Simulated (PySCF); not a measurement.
All of these have the formula C4H6O4S. Theory: PySCF 2.14.0, density-fitted response routines, TDDFT CAM-B3LYP/def2-SVPD, vertical, gas phase, core orbitals frozen in the response. Geometries: GFN2-xTB; one conformer of each isolated species. Triplets are in the Tamm–Dancoff approximation.

A. `O=S(CC(C=C)=O)(=O)O`
B. `C=COC(=C)S(=O)(=O)O`
C. `O=C1O[C@H](S(=O)(=O)C)C1`

Lowest singlet levels (six at most, fewer where fewer were computed) with oscillator strengths:

1. 222 nm (f 0.097); 182 nm (f 0.248); 180 nm (f 0.115); 178 nm (f 0.026); 169 nm (f 0.020); 164 nm (f 0.034); T1 3.95 eV
2. 206 nm (f 0.000); 163 nm (f 0.006); 161 nm (f 0.058); 155 nm (f 0.042); 148 nm (f 0.019); 147 nm (f 0.026); T1 5.51 eV
3. 307 nm (f 0.003); 204 nm (f 0.045); 204 nm (f 0.302); 201 nm (f 0.062); 185 nm (f 0.028); 172 nm (f 0.007); T1 3.55 eV

Question: Which spectrum belongs to which structure?

Answer: 1 = B, 2 = C, 3 = A.
- A: S1 at 4.04 eV, HOMO→LUMO (86%); Löwdin shares by element: HOMO oxygen 58% or more, carbon 22% or more (atoms not listed hold the other 21%); LUMO carbon 61% or more, oxygen 22% or more (atoms not listed hold the other 17%); HOMO -10.13 and LUMO -1.73 eV.
- B: S1 at 5.59 eV, HOMO→LUMO (96%); Löwdin shares by element: HOMO carbon 59% or more, oxygen 20% or more (atoms not listed hold the other 21%); LUMO carbon 58% or more, oxygen 7% or more, sulfur 7% (atoms not listed hold the other 28%); HOMO -8.67 and LUMO -0.05 eV.
- C: S1 at 6.03 eV, HOMO-1→LUMO (77%), HOMO-1→LUMO+1 (15%); Löwdin shares by element: HOMO oxygen 54% or more, carbon 13% or more (atoms not listed hold the other 33%); LUMO carbon 39% or more, oxygen 36% or more (atoms not listed hold the other 25%); HOMO -10.08 and LUMO 0.55 eV.

Cost: 3 timed runs behind this (TDDFT CAM-B3LYP/def2-SVPD; inputs of 15 atoms) took 46 s to 2.2 min of wall time each, on one thread of Arm Neoverse N1 (where recorded). Some hosts were shared with other jobs.
